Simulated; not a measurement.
`[CH3][AlH][SiH2]S` + `O[SiH2]O` → `O[SiH2]O[SiH2]S` + `[CH3][AlH2]`  (cleavage of the Si–Al bond)

Program: an electronic-structure code. Geometries: PBE0-D4/def2-TZVP. ΔE: electronic, gas phase. CCSD(T)/CBS is the MP2 limit (def2-TZVPP, def2-QZVPP) plus CCSD(T) − MP2 in def2-TZVPP, frozen cores. This one scheme is used for every species. DFT in def2-TZVPP. B3LYP here is the variant with VWN-RPA as its local correlation; programs differ in this. Each species was taken in one conformer, which may not be the lowest.

Q: Is it downhill or uphill in electronic energy at CCSD(T)/CBS, and by how much? (Estimate.)

A: Computed: Downhill: ΔE = -112.4 kJ/mol.

Q: What do these levels give: PBE0-D4, B2PLYP, PBE0, B3LYP, SCS-MP2/def2-QZVPP, CCSD/CBS(def2)? (An estimate is asked.)

A: Computed: PBE0-D4 -96.9, B2PLYP -115.0, PBE0 -92.6, B3LYP -108.7, SCS-MP2/def2-QZVPP -123.2, CCSD/CBS(def2) -114.4 kJ/mol.

Largest T1 diagnostic among the species: 0.012.

The D4 term adds −7.8 kJ/mol with B3LYP and −4.3 kJ/mol with PBE0; it sums over pairs of atoms, weighted by their polarisabilities, and B3LYP, whose exchange is more repulsive, gets the larger term. From PBE to PBE0 (25 % exact exchange), in def2-TZVPP and without D4, ΔE moves by −8.1 kJ/mol.

Wall times of runs on species here (7 to 11 atoms): PBE0-D4/def2-TZVPP single point (4 runs), 0.9 to 3.4 s each on 2 to 4 threads; CCSD(T)/def2-QZVPP single point, 6.2 min on 2 threads. They ran on Arm Neoverse V1 or Intel Xeon Platinum 8375C (where recorded). Some hosts were shared, so the times are rough. The program was a development build.
